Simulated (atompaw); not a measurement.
**Building the PAW (atompaw) potential for V (PBE, non-relativistic).**

vanadium (V), PAW, made with atompaw 4.2.0.5 (PBE, non-relativistic). Core [Ar], reference 3d3 4s0 4p0 (charge +2). Waves: 4s (bound, empty): rc 2.55 bohr; 4s channel at -0.8 Ry: rc 2.55 bohr; 4p (bound, empty): rc 2.45 bohr; 4p channel at -0.2 Ry: rc 2.45 bohr; 3d (bound): rc 2.55 bohr; 3d channel at -1.25 Ry: rc 2.40 bohr. Local part: vpsmatchnc scheme with l = 3 at 0.5 Ry, radius 1.90 bohr. Core correction: smooth core density matched at 2.45 bohr. Augmentation charge: besselshape compensation charge, radius 2.40 bohr; PAW radius 2.55 bohr; waves and projectors: custom polynom vanderbiltortho.

All-electron outer shells of the reference configuration (PBE, non-relativistic, ld1.x):

| shell | level (eV) | outermost node (bohr) | outermost maximum (bohr) |
| --- | --- | --- | --- |
| 3p | -60.38 | 0.35 | 0.85 |
| 3d | -21.45 | – | 0.88 |
| 4s | -17.65 | 1.17 | 2.50 |
| 4p | -12.93 | 1.27 | 2.90 |

(1) Estimate the cutoffs (Ry, on a coarse ladder) from which the occupation-weighted sum of valence levels, in a spherical-Bessel basis at the reference potential, stays within 10 and 1 mRy of its value at 400 Ry.

(2) Does the potential have ghost states?

(3) Is the overlap operator S = 1 + Σ q|β⟩⟨β| positive definite (Bessel basis up to 400 Ry)?

Answers

(1) 15 Ry and 25 Ry.

(2) Ghost states, extra bound levels that the all-electron valence spectrum of the same l lacks: s at -182.5 eV, p at -63.3 eV. A true bound ghost makes a file unfit for plane-wave use.

(3) Yes: its lowest eigenvalue is 0.15 (s channel).

Run time: the atompaw run behind this needed 0.42 s of wall time on one thread (processor not recorded).
